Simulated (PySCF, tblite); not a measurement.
Isomers of C3H8O3SSi, one GFN2-xTB conformer each. Single-point energies are computed at PBE0/pcSseg-1 (PySCF, gas phase, no added dispersion term), electronic only.

```
                 SMILES  GFN2-xTB relative energy (kcal/mol)
   CC(=O)O[Si@@](C)(O)S                                  0.0
       COCOC(=S)O[SiH3]                                 44.5
C[S@@](=O)CC(=O)O[SiH3]                                 52.8
  O=S(=O)(O)C1C[SiH2]C1                                 86.2
      CO[Si@@H](OC=O)SC                                 10.4
```

Conformers: `[CH3:1][C:2](=[O:3])[O:4][Si@@:5]([CH3:6])([OH:7])[SH:8]` with C1–C2–O4–Si5 -178°, C2–O4–Si5–C6 -86°, O4–Si5–O7–H -44°, O4–Si5–S8–H -152°; `[CH3:1][O:2][CH2:3][O:4][C:5](=[S:6])[O:7][SiH3:8]` with C1–O2–C3–O4 -72°, O2–C3–O4–C5 -179°, C3–O4–C5–S6 -1°, O4–C5–O7–Si8 -2°; `[CH3:1][S@@:2](=[O:3])[CH2:4][C:5](=[O:6])[O:7][SiH3:8]` with C1–S2–C4–C5 60°, S2–C4–C5–O6 -113°, C4–C5–O7–Si8 -177°; `[O:1]=[S:2](=[O:3])([OH:4])[CH:5]1[CH2:6][SiH2:7][CH2:8]1` with O1–S2–O4–H -125°, O1–S2–C5–C6 57°, S2–C5–C6–Si7 -91°, C5–C6–Si7–C8 -14°, C6–Si7–C8–C5 14°, S2–C5–C8–Si7 90°; `[CH3:1][O:2][Si@@H:3]([O:4][CH:5]=[O:6])[S:7][CH3:8]` with C1–O2–Si3–O4 76°, O2–Si3–O4–C5 -58°, Si3–O4–C5–O6 -1°, O2–Si3–S7–C8 53°.

Question: What does PBE0/pcSseg-1 give for the same structures?

Answer: 
```csv
SMILES,PBE0/pcSseg-1 E (Eh),PBE0/pcSseg-1 (kcal/mol),GFN2-xTB (kcal/mol),point group
CC(=O)O[Si@@](C)(O)S,-1031.94794,0.0,0.0,C1
CO[Si@@H](OC=O)SC,-1031.88958,36.6,10.4,C1
COCOC(=S)O[SiH3],-1031.78522,102.1,44.5,C1
C[S@@](=O)CC(=O)O[SiH3],-1031.76950,112.0,52.8,C1
O=S(=O)(O)C1C[SiH2]C1,-1031.69891,156.3,86.2,C1
```

Both levels put the same isomer lowest; measured from each level's own lowest isomer, the values differ by up to 70.1 kcal/mol (O=S(=O)(O)C1C[SiH2]C1: 86.2 against 156.3). As drawn, the lowest has a C=O bond, an S–H bond and a C(=O)–O unit, which the highest lacks; the highest has a four-membered ring and an S=O bond, which the lowest lacks.

Question: Which frontier levels, dipoles and rotational constants go with these structures?

Answer: 
```
                 SMILES  HOMO (eV, PBE0/pcSseg-1)  LUMO (eV)  dipole (D)       A, B, C (MHz)
   CC(=O)O[Si@@](C)(O)S                     -7.46      -0.20        1.54  2205, 938.4, 836.5
      CO[Si@@H](OC=O)SC                     -7.02      -0.29        1.53  2386, 989.2, 735.7
       COCOC(=S)O[SiH3]                     -6.60      -0.82        4.01   1607, 1026, 657.6
C[S@@](=O)CC(=O)O[SiH3]                     -6.98      -0.86        3.11  3036, 748.6, 723.8
  O=S(=O)(O)C1C[SiH2]C1                     -8.54       0.15        3.09    2926, 1178, 1129
```

Question: What happens when harmonic zero-point energies from GFN2-xTB frequencies are added?

Answer: 
| SMILES | ZPE (kcal/mol) | electronic (kcal/mol) | with ZPE (kcal/mol) |
| --- | --- | --- | --- |
| CC(=O)O[Si@@](C)(O)S | 69.1 | 0.0 | 0.0 |
| CO[Si@@H](OC=O)SC | 70.4 | 36.6 | 37.9 |
| COCOC(=S)O[SiH3] | 67.8 | 102.1 | 100.8 |
| C[S@@](=O)CC(=O)O[SiH3] | 66.4 | 112.0 | 109.3 |
| O=S(=O)(O)C1C[SiH2]C1 | 69.1 | 156.3 | 156.3 |

The zero-point energies span 4.0 kcal/mol. The order is unchanged.

Wall-clock times with 16 atoms in the input: PBE0/pcSseg-1 NMR shielding in PySCF (5 runs), 25 to 56 s each. They ran on one thread of various Arm Neoverse and Intel Xeon processors. The times give a sense of scale. The hosts were shared, so the times are rough.
